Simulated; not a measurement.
Reactions of C$_{2}$H$_{8}$AlClSi, SMILES `C[CH]([AlH2])[SiH2]Cl`.

Computed with an electronic-structure code on PBE0-D4/def2-TZVP structures; ΔE is electronic, products minus reactants. CBS: MP2 limit from def2 TZ/QZ plus the TZ coupled-cluster correction, frozen cores. This one scheme is used for every species. Functionals use def2-TZVPP. Each species was taken in one conformer, which may not be the lowest. Close contacts that the SMILES don't draw, and that count in the energies: Cl···Al 2.56 Å in `C[CH]([AlH2])[SiH2]Cl`.

| reaction | ωB97X-V (eV) | MP2/CBS(def2) (eV) | r2SCAN-D4 (eV) | ωB97M-V (eV) | CCSD(T)/CBS(def2) (eV) |
| --- | --- | --- | --- | --- | --- |
| `C[CH]([AlH2])[SiH2]Cl` + `N[SiH2][SiH3]` → `[SiH3][SiH2]N[SiH2]Cl` + `C[CH2][AlH2]` | -0.38 | -0.38 | -0.34 | -0.36 | -0.39 |
| `C[CH]([AlH2])[SiH2]Cl` + CH₄ → `CC(C)[SiH2]Cl` + `[AlH3]` | 0.73 | 0.81 | 0.87 | 0.80 | 0.77 |
| `C[CH]([AlH2])[SiH2]Cl` + H–F → `C[CH](F)[AlH2]` + `[SiH3]Cl` | 1.24 | 1.61 | 1.34 | 1.34 | 1.43 |
| `C[CH]([AlH2])[SiH2]Cl` → `C[SiH2][Al]([CH3])[Cl]` | -1.08 | -1.03 | -1.17 | -1.02 | -1.11 |

Largest T1 diagnostic: 0.011, for `N[SiH2][SiH3]`.

Wall times of runs on species here (2 to 14 atoms): PBE0-D4/def2-TZVPP single point (11 runs), 0.15 to 8 s each; PBE0-D4/def2-TZVP vibrational analysis (8 runs), 1.2 s to 6.3 min each. They ran on 2 to 4 threads of various AMD EPYC and Arm Neoverse processors (where recorded). Some hosts were shared, and the program was a development build.
